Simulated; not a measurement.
Q: Species: Lr+. Configuration: [Rn] 5f14 7s2 (the NIST ground configuration). Calculated with a radial shooting solver on a logarithmic mesh with Libxc functionals: scalar-relativistic Kohn-Sham, PBE, spin-polarised, spherical densities, finite nucleus; Fermi nuclear charge, rms radius 5.95 fm (estimated from 0.836 A^(1/3) + 0.57 fm). Some entries of the table are withheld. Estimate them.

orbital  occ.  eigenvalue (hartree)  <r^2> (bohr^2)  r(max) (bohr)
1s          2             -5650.420       0.0001869       0.006493
2s          2             -1105.849        0.002748        0.04015
2p          6             -876.0285        0.002640        0.03566
3s          2             -289.1111         0.01768         0.1147
3p          6                   (1)         0.02000         0.1206
3d         10             -182.1111         0.01685        0.09921
4s          2             -78.49691         0.07974            (2)
4p          6             -58.27265         0.09656         0.2777
4d         10             -41.20595             (3)         0.2801
4f         14                   (4)         0.09721         0.2385
5s          2             -18.57558          0.3204         0.5143
5p          6             -12.03184          0.4182         0.5788
5d         10              -6.10371          0.5595         0.6429
6s          2              -2.89079           1.537          1.071
6p          6                   (5)           2.545          1.315
5f         14              -0.72676           1.193         0.7624
7s          2              -0.42046           11.37          2.773
6d          0              -0.29569           8.384          1.998
7p          0              -0.21897           22.69          3.890

A: 
(1) 3p eigenvalue (hartree): -226.8835
(2) 4s r(max) (bohr): 0.2543
(3) 4d <r^2> (bohr^2): 0.1042
(4) 4f eigenvalue (hartree): -24.28440
(5) 6p eigenvalue (hartree): -1.38836

The run behind this needed 0.31 s on one thread (processor not recorded).
